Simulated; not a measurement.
A geometry optimisation was started from the structure below. C2H5ClSi2 (intended: SMILES [SiH3][SiH2]C#CCl), every atom displaced at random, sigma 0.10 A.

```xyz
10

Si    -1.4056    -0.0033     0.8448
Si     0.7795     0.0916     0.7849
C      1.1699    -0.2979    -0.9099
C      1.3331    -0.1868    -2.0319
Cl     1.7121    -0.2661    -3.9201
H     -2.1383     1.4647    -0.1019
H     -2.0216    -1.0570     0.2997
H     -1.8158     0.1292     2.1621
H      1.1176    -1.1915     1.4269
H      1.2692     1.3171     1.4454
```
Charge 0, spin multiplicity 1.

Q: Does this structure survive relaxation with B3LYP (VWN5)-D3(BJ)/def2-TZVP, restricted, and what comes out?

A: After 11 energy evaluations the energy has fallen by 64.5 kcal/mol and the intended bonds are there. Against the start: Newly counted as bonds: Si1–H6 (1.89 → 1.48 Å). The end point (Cs): minimum.

Final geometry:
```xyz
10

Si    -1.5952     0.1185     0.8678
Si     0.7442     0.0136     0.7226
C      1.2190    -0.1134    -1.0314
C      1.4769    -0.1958    -2.2103
Cl     1.8359    -0.3075    -3.7998
H     -2.0943     1.3009     0.1250
H     -2.1925    -1.1069     0.2845
H     -2.0148     0.2293     2.2872
H      1.2612    -1.1697     1.4508
H      1.3595     1.2309     1.3034
```

Bonds are judged by distance (1.2 times the sum of covalent radii, 1.32 for bridging hydrogen, 1.5 where pieces are held stiffly; atoms across a flat four-ring of two O, N, S or halogen bridges, and doubly bridged s-block atoms, are not joined).
